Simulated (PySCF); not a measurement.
## Magnetisability: `CC(C)[C@H](F)CC(=O)Cl`, C$_{6}$H$_{10}$ClFO

Geometry (Å), atoms numbered from 1 in this order:
```xyz
19

C    -0.726    0.258    1.334
C    -0.836   -0.462   -0.006
C    -2.136   -0.081   -0.713
C     0.351   -0.128   -0.915
F     0.231   -0.865   -2.081
C     1.725   -0.471   -0.322
C     2.280    0.518    0.649
O     2.776    0.296    1.701
Cl    2.222    2.185    0.052
H    -1.627    0.081    1.917
H    -0.624    1.330    1.185
H     0.122   -0.097    1.914
H    -0.832   -1.545    0.161
H    -2.992   -0.396   -0.123
H    -2.189    0.997   -0.852
H    -2.194   -0.559   -1.687
H     0.319    0.923   -1.224
H     2.426   -0.527   -1.161
H     1.694   -1.449    0.164
```

Theory: GIAO PBE0/pcSseg-1 magnetisability, rotational g tensor and spin-rotation constants, non-relativistic, gas phase (PySCF 2.14.0). Geometry: GFN2-xTB.

Question: What are the magnetisability and the molar susceptibility?

Answer: Isotropic -1487 × 10⁻³⁰ J/T², or -89.5 × 10⁻⁶ cm³/mol; principal values -1544, -1514, -1403 × 10⁻³⁰ J/T², anisotropy 128 × 10⁻³⁰ J/T² (root of half the summed squared differences of the principal values). The susceptibility is in cgs units.

Question: Split it along the inertial axes a, b, c into diamagnetic and paramagnetic parts about the centre of mass, with the quadrupole moment.

Answer: 
| axis | χ (10⁻⁶ cm³/mol) | diamagnetic (10⁻⁶ cm³/mol) | paramagnetic (10⁻⁶ cm³/mol) | summed x² of all electrons (Å²) | quadrupole Θ (D Å) |
| --- | --- | --- | --- | --- | --- |
| a | -90.5 | -726.9 | 636.3 | 277.5 | -6.28 |
| b | -90.8 | -1482.2 | 1391.5 | 99.5 | +2.14 |
| c | -87.4 | -1599.3 | 1512.0 | 71.9 | +4.14 |

Anisotropies 2χaa − χbb − χcc = -3.0 and 2χbb − χaa − χcc = -3.6 × 10⁻⁶ cm³/mol. Θ is traceless in Buckingham's convention.

Question: And the rotational g tensor?

Answer: 
| axis | rotational constant (GHz) | g | nuclear part | electronic part |
| --- | --- | --- | --- | --- |
| a | 1.9439 | -0.0176 | 0.5636 | -0.5811 |
| b | 0.8412 | -0.0095 | 0.5404 | -0.5499 |
| c | 0.7806 | -0.0105 | 0.5440 | -0.5545 |

Asymmetric top; isotopes 12C, 35Cl, 19F, 1H, 16O; no vibrational averaging.

Cost: the PySCF run behind this (19 atoms in its input) needed 74 s of wall time on one thread of Arm Neoverse N1, with a peak memory of 1 GiB. The host was shared, so the time is rough.
